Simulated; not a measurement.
An input meant for ZnMe(vinyl) (C3H6Zn) (charge 0, singlet; atoms displaced at random, 0.03 Å in each coordinate).

```yaml
crystal:
  periodic: [false, false, false]
  atoms:
    - {symbol: Zn, position_ang: [-0.098889, -0.300637, 0.466045]}
    - {symbol: C, position_ang: [-0.042789, -0.264743, 2.374762]}
    - {symbol: H, position_ang: [-0.716358, 0.476734, 2.721603]}
    - {symbol: H, position_ang: [0.952285, -0.098516, 2.739673]}
    - {symbol: H, position_ang: [-0.452058, -1.244286, 2.734609]}
    - {symbol: C, position_ang: [-0.069893, -0.285349, -1.534528]}
    - {symbol: C, position_ang: [0.195608, 0.748334, -2.283029]}
    - {symbol: H, position_ang: [-0.369273, -1.261488, -2.037143]}
    - {symbol: H, position_ang: [0.509580, 1.706896, -1.884912]}
    - {symbol: H, position_ang: [0.153656, 0.674078, -3.316541]}
basis:
  gaussian: {orbitals: def2-SVPD}
magnetization: {spin_polarized: true, initial_magnetization: 1}
hamiltonian: {xc: {name: B2PLYP}}
scf: {lower_state_search: light}
```

```sh
$ dft run in.yaml --threads 4 --pin off --events-out ev --progress --plain --max-ram 3916MiB
```

It prints (some lines left out):

```
Error: a molecule whose nuclei and cores have a total charge of 54 cannot have a net charge of 0 together with 1 unpaired electrons
```

(1) What is wrong with this run?

## Answers

(1) The number of unpaired electrons doesn't fit the electron count. The program refused the input.

The calculation behind this (10 atoms in its input) lasted 0.05 s of wall time on 4 threads of Arm Neoverse V1. The host was shared, so the time is rough. The program was a development build.
